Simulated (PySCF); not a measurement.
Cl4SW (SMILES [S]=[W]([Cl])([Cl])([Cl])[Cl]), singlet, at a GFN2-xTB geometry (such geometries of metal compounds can be far from the true shape) (core potentials on W).

Input for PySCF:
```python
from pyscf import gto, scf, dft

mol = gto.Mole()
mol.atom = '''
    W     0.05136557   -0.02213398    0.05443562
    S     1.49823173   -0.64560426    1.58777894
    Cl   -1.46040727    0.62930529   -1.54769376
    Cl    0.27309176    2.15259903    0.49173666
    Cl    1.19778788   -0.92365033   -1.63163749
    Cl   -1.64416414   -1.15427854    0.95625937
'''
mol.basis = 'def2-svpd'
mol.ecp = {'W': 'def2-svpd'}
mol.verbose = 4
mol.build()

mf = dft.RKS(mol)
mf.xc = 'tpss'
mf = mf.density_fit(auxbasis='def2-universal-jkfit')
mf.kernel()
```

What does this run give for the Mulliken (on the basis functions themselves) charges in atom order, HOMO-LUMO gap?


The Mulliken (on the basis functions themselves) charges in atom order comes out as W1 2.25, S2 -0.46, Cl3 -0.38, Cl4 -0.47, Cl5 -0.47, Cl6 -0.47 and the HOMO-LUMO gap comes out as 2.55 eV.

Roughly what does it cost on one core?

about 50 core-seconds (a rough figure).
